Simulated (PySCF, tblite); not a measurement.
Isomers of C6H7FSSi, one GFN2-xTB conformer each. Single-point energies are computed at PBE0/pcSseg-1 (PySCF, gas phase, no added dispersion term), electronic only.

```json
{"SMILES": "C#CC1=CS[Si@H](F)CC1", "GFN2-xTB relative energy (kcal/mol)": "0.0"}
{"SMILES": "C#CC1=CS[C@@H](F)[SiH2]C1", "GFN2-xTB relative energy (kcal/mol)": "62.9"}
{"SMILES": "C#C[Si@](F)(C#CC)SC", "GFN2-xTB relative energy (kcal/mol)": "40.7"}
{"SMILES": "C#C[C@@H]1C[Si@@H](F)CC1=S", "GFN2-xTB relative energy (kcal/mol)": "17.8"}
{"SMILES": "C#CC1=CS[C@H](F)C[SiH2]1", "GFN2-xTB relative energy (kcal/mol)": "59.0"}
```

Conformers: `[CH:1]#[C:2][C:3]1=[CH:4][S:5][Si@H:6]([F:7])[CH2:8][CH2:9]1` with C3–C4–S5–Si6 -35°, C4–S5–Si6–F7 136°, S5–Si6–C8–C9 24°, Si6–C8–C9–C3 -64°; `[CH:1]#[C:2][C:3]1=[CH:4][S:5][C@@H:6]([F:7])[SiH2:8][CH2:9]1` with C3–C4–S5–C6 -4°, C4–S5–C6–F7 -85°, S5–C6–Si8–C9 -58°, C6–Si8–C9–C3 55°; `[CH:1]#[C:2][Si@:3]([F:4])([C:5]#[C:6][CH3:7])[S:8][CH3:9]` with C2–Si3–S8–C9 64°; `[CH:1]#[C:2][C@@H:3]1[CH2:4][Si@@H:5]([F:6])[CH2:7][C:8]1=[S:9]` with C2–C3–C4–Si5 -82°, C3–C4–Si5–F6 -130°, C4–Si5–C7–C8 -7°, Si5–C7–C8–S9 -147°; `[CH:1]#[C:2][C:3]1=[CH:4][S:5][C@H:6]([F:7])[CH2:8][SiH2:9]1` with C3–C4–S5–C6 12°, C4–S5–C6–F7 71°, S5–C6–C8–Si9 71°, C6–C8–Si9–C3 -47°.

Problem. What does PBE0/pcSseg-1 give for the same structures?

Solution. 
```json
{"SMILES": "C#CC1=CS[Si@H](F)CC1", "PBE0/pcSseg-1 E (Eh)": "-1019.68782", "PBE0/pcSseg-1 (kcal/mol)": "0.0", "GFN2-xTB (kcal/mol)": "0.0", "point group": "C1"}
{"SMILES": "C#C[Si@](F)(C#CC)SC", "PBE0/pcSseg-1 E (Eh)": "-1019.65828", "PBE0/pcSseg-1 (kcal/mol)": "18.5", "GFN2-xTB (kcal/mol)": "40.7", "point group": "C1"}
{"SMILES": "C#C[C@@H]1C[Si@@H](F)CC1=S", "PBE0/pcSseg-1 E (Eh)": "-1019.65673", "PBE0/pcSseg-1 (kcal/mol)": "19.5", "GFN2-xTB (kcal/mol)": "17.8", "point group": "C1"}
{"SMILES": "C#CC1=CS[C@H](F)C[SiH2]1", "PBE0/pcSseg-1 E (Eh)": "-1019.59250", "PBE0/pcSseg-1 (kcal/mol)": "59.8", "GFN2-xTB (kcal/mol)": "59.0", "point group": "C1"}
{"SMILES": "C#CC1=CS[C@@H](F)[SiH2]C1", "PBE0/pcSseg-1 E (Eh)": "-1019.58140", "PBE0/pcSseg-1 (kcal/mol)": "66.8", "GFN2-xTB (kcal/mol)": "62.9", "point group": "C1"}
```

Both levels put the same isomer lowest; measured from each level's own lowest isomer, the values differ by up to 22.2 kcal/mol (C#C[Si@](F)(C#CC)SC: 40.7 against 18.5). As drawn, the lowest has an Si–F bond, which the highest lacks. Neighbours under 2.5 kcal/mol apart (C#C[Si@](F)(C#CC)SC and C#C[C@@H]1C[Si@@H](F)CC1=S) can change places with a better method, another conformer or zero-point energy.

Problem. Which frontier levels, dipoles and rotational constants go with these structures?

Solution. 
```json
{"SMILES": "C#CC1=CS[Si@H](F)CC1", "HOMO (eV, PBE0/pcSseg-1)": "-6.58", "LUMO (eV)": "-1.13", "dipole (D)": "2.33", "A, B, C (MHz)": "2477, 762.8, 624.5"}
{"SMILES": "C#C[Si@](F)(C#CC)SC", "HOMO (eV, PBE0/pcSseg-1)": "-6.98", "LUMO (eV)": "-1.06", "dipole (D)": "4.38", "A, B, C (MHz)": "1219, 778.9, 672.2"}
{"SMILES": "C#C[C@@H]1C[Si@@H](F)CC1=S", "HOMO (eV, PBE0/pcSseg-1)": "-6.49", "LUMO (eV)": "-2.26", "dipole (D)": "2.82", "A, B, C (MHz)": "1454, 999.8, 703.3"}
{"SMILES": "C#CC1=CS[C@H](F)C[SiH2]1", "HOMO (eV, PBE0/pcSseg-1)": "-6.43", "LUMO (eV)": "-1.19", "dipole (D)": "1.92", "A, B, C (MHz)": "1926, 916.8, 718.0"}
{"SMILES": "C#CC1=CS[C@@H](F)[SiH2]C1", "HOMO (eV, PBE0/pcSseg-1)": "-6.31", "LUMO (eV)": "-0.88", "dipole (D)": "1.87", "A, B, C (MHz)": "1948, 851.2, 687.9"}
```

Problem. What happens when harmonic zero-point energies from GFN2-xTB frequencies are added?

Solution. 
```tsv
SMILES	ZPE (kcal/mol)	electronic (kcal/mol)	with ZPE (kcal/mol)
C#CC1=CS[Si@H](F)CC1	68.5	0.0	0.0
C#C[Si@](F)(C#CC)SC	67.0	18.5	17.0
C#C[C@@H]1C[Si@@H](F)CC1=S	68.1	19.5	19.1
C#CC1=CS[C@H](F)C[SiH2]1	65.7	59.8	57.0
C#CC1=CS[C@@H](F)[SiH2]C1	65.4	66.8	63.6
```

The zero-point energies span 3.1 kcal/mol. The order is unchanged.

Wall time of the runs with 16 atoms in the input: PBE0/pcSseg-1 NMR shielding in PySCF (5 runs), 64 to 76 s each. They ran on one thread of Arm Neoverse N1. The hosts were shared, so the times are rough.
